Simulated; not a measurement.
Reactions of `CCCC(C)O`.

Isolated molecules relaxed with PBE0-D4/def2-TZVP; ΔE leaves out vibrations. CCSD(T)/CBS adds triple-zeta CCSD(T) − MP2 to the extrapolated MP2 energy (def2 sets, frozen cores). This one scheme is used for every species. Triplets are unrestricted, without spin–orbit coupling. For Ge outer-core shells are correlated without core-valence functions, which leaves a few kJ/mol of doubt a bond. Scalar relativity is left out up to krypton. One conformer a species, not always the lowest.

(1) Order these by ΔE at CCSD(T)/CBS, lowest first. (Best estimate.)
A. `CCCC(C)O` + `C[S][Ge][SH]` → `C[S][Ge][S]C` + `CCCCO`
B. `CCCC(C)O` + H₂ → `CCCCO` + CH₄
C. `CCCC(C)O` → `[CH2]` (triplet) + `CCCCO`
D. `CCCC(C)O` + `COC(=O)O` → `CCCOC(=O)OC` + `CCO`
E. `CCCC(C)O` + CH₃NH₂ → `CNC(C)O` + `CCC`
F. `CCCC(C)O` → `COC(C)(C)C`
G. `CCCC(C)O` + `CCC` → `CCCC(O)CCC` + CH₄

Largest T1 diagnostic: 0.014, for `C[S][Ge][SH]`.

Answers

(1) B (-52.0 kJ/mol), G (-6.3 kJ/mol), E (+2.4 kJ/mol), A (+23.4 kJ/mol), F (+33.8 kJ/mol), D (+46.9 kJ/mol), C (+451.1 kJ/mol).

Wall times of runs on species here: PBE0-D4/def2-TZVP vibrational analysis (9 runs), 0.15 s to 3.7 min each. They ran on 2 to 4 threads of various AMD EPYC and Arm Neoverse processors (where recorded), plus one NVIDIA H100 GPU for one of the runs. Some shared hosts and GPUs; development build.
